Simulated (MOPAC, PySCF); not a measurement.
[Hf(Cl)(OCH3)3], neutral singlet in the gas phase. 

Cartesian coordinates (Å):
```xyz
17

Hf     0.3448    -0.0724    -0.6507
Cl    -1.8161     0.0525    -1.6884
O      0.7732     1.6235     0.1679
C      1.2250     2.8095     0.7524
H      2.1460     3.1815     0.2476
H      1.4601     2.6608     1.8311
H      0.4488     3.6042     0.6774
O      1.6678    -0.4975    -1.9905
C      2.6858    -0.8634    -2.8750
H      3.5216    -0.1274    -2.8508
H      2.3006    -0.9108    -3.9186
H      3.1014    -1.8645    -2.6176
O      0.3253    -1.4535     0.6974
C      0.4082    -2.4264     1.6968
H      1.1361    -3.2234     1.4212
H     -0.5825    -2.9085     1.8580
H      0.7347    -1.9814     2.6645
```
Charge 0, spin multiplicity 1.

All levels are single points at this geometry (BP86-D3(BJ)/def2-SVP); Pople sets use spherical d functions. Orbital energies aren't observables, and empty levels follow the basis.

PM7 in MOPAC gives gap (eV) = 10.29.

Estimate the gap (eV) from each of these levels: B3LYP-D3(BJ)/def2-TZVP in PySCF; PBE-D3(BJ)/def2-TZVP in PySCF; TPSSh-D3(BJ)/def2-TZVP in PySCF; B3LYP/6-31G* (LANL2DZ on Hf) in PySCF; BP86/6-31G* (LANL2DZ on Hf) in PySCF; M06-2X/6-31G* (LANL2DZ on Hf) in PySCF; PBE/6-31G* (LANL2DZ on Hf) in PySCF; SVWN5/6-31G* (LANL2DZ on Hf) in PySCF.


```
level                                   gap (eV)
--------------------------------------  --------
B3LYP-D3(BJ)/def2-TZVP in PySCF             7.49
PBE-D3(BJ)/def2-TZVP in PySCF               5.76
TPSSh-D3(BJ)/def2-TZVP in PySCF             6.97
B3LYP/6-31G* (LANL2DZ on Hf) in PySCF       7.61
BP86/6-31G* (LANL2DZ on Hf) in PySCF        5.73
M06-2X/6-31G* (LANL2DZ on Hf) in PySCF     10.09
PBE/6-31G* (LANL2DZ on Hf) in PySCF         5.72
SVWN5/6-31G* (LANL2DZ on Hf) in PySCF       5.68
```
